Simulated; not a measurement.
Charge is removed step by step from the 6p down level of neutral einsteinium, starting from [Hg] 5f11 6p(up 3, down 3) 7s2. Calculated with a radial shooting solver on a logarithmic mesh with Libxc functionals: non-relativistic Kohn-Sham, BLYP, spin-polarised, spherical densities, point nucleus; open shells are filled with parallel spins first (spin-orbit coupling, left out, can overturn this in heavy ions); relativity is left out, which matters for an element this heavy.

removed (e),E - E(0) (eV),eigenvalue (eV),E minus straight line (eV)
0,0.000,-22.038,0.000
0.25,5.795,-24.343,-0.902
0.5,12.179,-26.738,-1.215
0.75,19.171,-29.208,-0.921
1,26.788,-31.745,0.000

Removing the whole electron costs 26.788 eV by Delta-SCF, against 22.038 eV from minus the eigenvalue at the starting occupation. Slater's transition state (half an electron removed) gives 26.738 eV. Integrating minus the eigenvalue over the occupation (Janak's theorem) gives 26.788 eV. The mean slope of the eigenvalue, de/dn, is 9.71 eV per electron.

Timing: 5 timed runs behind this needed 0.28 to 0.3 s of wall time each (median 0.29 s), on one thread (processor not recorded).
